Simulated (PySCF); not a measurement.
# A survey of 29Si NMR shifts

PySCF calculation with shielding tensors at PBE0/pcSseg-1 (GIAO) and coordinates at the GFN2-xTB level; non-relativistic, one computed conformer, no solvent model, rapidly exchanging positions averaged.

Shieldings were converted by a linear fit to measured shifts: 29Si: δ = 279.94 − 0.822σ (rms 8.9 ppm, 72 shifts, 25.8 ppm with the 6 outliers that the fit left out vs TMS, solution or neat liquid). A few per cent of atoms miss by over 2 rms, more outside the fitted compound classes.

(1) Give the 29Si shifts of `CC[C@@H]([SiH3])[C@H]([SiH3])[SiH2]C`, `C/C=N\[Si@H](N)OCC`, `CC#C[SiH2][SiH2][C@@H](F)OC`, `CC(C)[Si@H](N)C(N)=O`, `C#C[SiH](N)N`, `CC[C@@H](C[SiH3])[SiH2]C[SiH3]`.

(2) Match the shifts -20.6, -35.7, -54.6 ppm to `COC(=O)CC(=O)[SiH2]CCl`, `C=C[Si@](N)(NC)OC`, `N[SiH](N)[C@@H]1CCCO1`.

Answers

(1) 
```tsv
compound	environment	δ (ppm)
[CH3:1][CH2:2][C@@H:3]([SiH3:4])[C@H:5]([SiH3:6])[SiH2:7][CH3:8]	Si7: silicon bonded to 2 C, 2 H	-33.9
[CH3:1][CH2:2][C@@H:3]([SiH3:4])[C@H:5]([SiH3:6])[SiH2:7][CH3:8]	Si4: silicon bonded to C, 3 H	-67.3
[CH3:1][CH2:2][C@@H:3]([SiH3:4])[C@H:5]([SiH3:6])[SiH2:7][CH3:8]	Si6: silicon bonded to C, 3 H	-73.7
C/C=N\[Si@H](N)OCC	silicon bonded to 2 N, O, H	-50.6
[CH3:1][C:2]#[C:3][SiH2:4][SiH2:5][C@@H:6]([F:7])[O:8][CH3:9]	Si5: silicon bonded to C, Si, 2 H	-58.0
[CH3:1][C:2]#[C:3][SiH2:4][SiH2:5][C@@H:6]([F:7])[O:8][CH3:9]	Si4: silicon bonded to C, Si, 2 H	-92.7
CC(C)[Si@H](N)C(N)=O	silicon bonded to 2 C, N, H	-28.1
C#C[SiH](N)N	silicon bonded to C, 2 N, H	-48.5
[CH3:1][CH2:2][C@@H:3]([CH2:4][SiH3:5])[SiH2:6][CH2:7][SiH3:8]	Si6: silicon bonded to 2 C, 2 H	-25.5
[CH3:1][CH2:2][C@@H:3]([CH2:4][SiH3:5])[SiH2:6][CH2:7][SiH3:8]	Si8: silicon bonded to C, 3 H	-68.9
[CH3:1][CH2:2][C@@H:3]([CH2:4][SiH3:5])[SiH2:6][CH2:7][SiH3:8]	Si5: silicon bonded to C, 3 H	-71.9
```

(2) -20.6: N[SiH](N)[C@@H]1CCCO1 (silicon bonded to C, 2 N, H); -35.7: C=C[Si@](N)(NC)OC (silicon bonded to C, 2 N, O); -54.6: COC(=O)CC(=O)[SiH2]CCl (silicon bonded to 2 C, 2 H).

Time and hardware: 9 timed runs behind this (PBE0/pcSseg-1 NMR shielding; inputs of 11 to 26 atoms) took 7.3 s to 1.8 min of wall time each (median 38 s), on one thread of various AMD EPYC and Arm Neoverse processors (where recorded). Some hosts were shared with other jobs.
